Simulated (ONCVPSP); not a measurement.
**Building the ONCV potential for palladium (Pd) (PBEsol, scalar-relativistic).**

| Item | Value |
| --- | --- |
| Element | Pd (Z = 46) |
| Generator | ONCVPSP 4.0.1 |
| Type | optimised norm-conserving Vanderbilt (ONCV) |
| Functional | PBEsol |
| Relativity | scalar-relativistic |
| Frozen core | [Kr] |
| Valence charge | 10 |
| Reference configuration | 4d7 (charge +3) |
| Partial waves | s scattering state at 0.23 Ha: rc 1.25 bohr, ncon 4, nbas 7, qcut 5 1/bohr, 2 projectors, debl 0.5 Ha; p scattering state at 0.23 Ha: rc 1.40 bohr, ncon 4, nbas 8, qcut 6 1/bohr, 2 projectors, debl 2.6 Ha; 4d: rc 1.25 bohr, ncon 3, nbas 6, qcut 8 1/bohr, local |
| Local potential | the d channel |
| Core correction | none |

All-electron outer shells of the reference configuration (PBEsol, scalar-relativistic, ld1.x):

| shell | level (eV) | outermost node (bohr) | outermost maximum (bohr) |
| --- | --- | --- | --- |
| 4d | -41.62 | 0.45 | 1.06 |

(1) Does the generator finish with these settings?

Results:

(1) No. ONCVPSP 4.0.1 stopped with "optimize: ERROR ps0norm > uunorm, code will stop": the continuity conditions at rc already need more norm inside rc than the all-electron wave has, so norm conservation cannot be met. It happened in the s channel.

Timing: the ONCVPSP run behind this lasted 0.46 s of wall time on one thread (processor not recorded).
